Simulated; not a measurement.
Reactions of CH6FGaSn (`F[CH2][GaH][SnH3]`).

Computed with an electronic-structure code on PBE0-D4/def2-TZVP structures; ΔE is electronic, products minus reactants. CBS: MP2 limit from def2 TZ/QZ plus the TZ coupled-cluster correction, frozen cores. This one scheme is used for every species. DFT in def2-TZVPP. Elements past krypton have def2 core potentials. For Ga, Sn outer-core shells are correlated without core-valence functions, which leaves a few kJ/mol of doubt a bond. Scalar relativity is left out up to krypton. Each species was taken in one conformer, which may not be the lowest.

| reaction | ωB97X-V (eV) | CCSD/CBS(def2) (eV) |
| --- | --- | --- |
| `F[CH2][GaH][SnH3]` + `F[CH2][SnH3]` → `[SnH3][CH2][SnH3]` + `F[CH2][GaH][F]` | -1.46 | -1.52 |
| `F[CH2][GaH][SnH3]` + `[F][SnH3]` → `F[CH2][SnH2][F]` + `[GaH2][SnH3]` | 0.10 | 0.10 |
| `F[CH2][GaH][SnH3]` + `[SiH3][AlH][SH]` → `F[CH2][GaH][SH]` + `[SiH3][AlH][SnH3]` | 0.28 | 0.29 |
| `F[CH2][GaH][SnH3]` + `CO[SiH2]N` → `N[SiH2][O][SnH3]` + `[CH3][GaH][CH2]F` | -0.68 | -0.73 |
| `F[CH2][GaH][SnH3]` + `COCS` → `SC[O][SnH3]` + `[CH3][GaH][CH2]F` | -0.41 | -0.45 |
| `F[CH2][GaH][SnH3]` + `C=CF` → `F[CH2][GaH][F]` + `C=[CH][SnH3]` | -0.95 | -0.99 |
| `F[CH2][GaH][SnH3]` + `[CH3][AlH][SiH2]C` → `C[SiH2][AlH][SnH3]` + `[CH3][GaH][CH2]F` | 0.16 | 0.14 |
| `F[CH2][GaH][SnH3]` + `O=C[SiH2]Cl` → `F[CH2][GaH][SiH2]Cl` + `O=[CH][SnH3]` | 0.54 | 0.60 |
| `F[CH2][GaH][SnH3]` + `CN[SiH2]F` → `C[NH][GaH][CH2]F` + `F[SiH2][SnH3]` | 0.62 | 0.66 |
| `F[CH2][GaH][SnH3]` + `CO[SiH](N)F` → `N[SiH](F)[O][SnH3]` + `[CH3][GaH][CH2]F` | -0.73 | -0.78 |

(1) Give the CCSD(T)/CBS values in the same order. (Best estimate.)

Largest T1 diagnostic: 0.016, for `O=[CH][SnH3]`.

## Answers

(1) The calculation gave: -1.55, 0.10, 0.28, -0.75, -0.48, -1.00, 0.13, 0.59, 0.63, -0.81 eV.

Wall-clock times of runs on species here (5 to 13 atoms): PBE0-D4/def2-TZVPP single point (27 runs), 0.85 to 9.5 s each; PBE0-D4/def2-TZVP vibrational analysis (19 runs), 22 s to 6.9 min each. They ran on 2 to 4 threads of various AMD EPYC, Arm Neoverse and Intel Xeon processors (where recorded). Some hosts were shared, so the times are rough. The program was a development build.
